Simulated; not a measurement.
Results at the PBE0-D4/def2-TZVP geometry: LUMO energy (PBE/def2-TZVPP) -0.53 eV; HOMO–LUMO gap (B3LYP/def2-TZVPP) 7.76 eV; size of the dipole moment (ωB97M-V/def2-TZVPP) 1.14 D.

Problem. Which molecule gave them?
A. `C=CC(F)F`
B. `FC[C@@]1(F)O[C@H]1F`
C. `C=C(F)F`
D. `FC1CC1`

Solution. C. The others give `C=CC(F)F`: -1.54, 7.41, 2.11; `FC1CC1`: 0.69, 9.21, 1.70; `FC[C@@]1(F)O[C@H]1F`: 0.09, 9.89, 0.62.

B3LYP here is the variant with VWN-RPA as its local correlation; programs differ in this.

Wall-clock times of runs on species here: PBE0-D4/def2-TZVP vibrational analysis (4 runs), 61 s to 6.1 min each. They ran on 2 to 4 threads of Intel Xeon at 2.5 GHz (where recorded). Some shared hosts; development build.
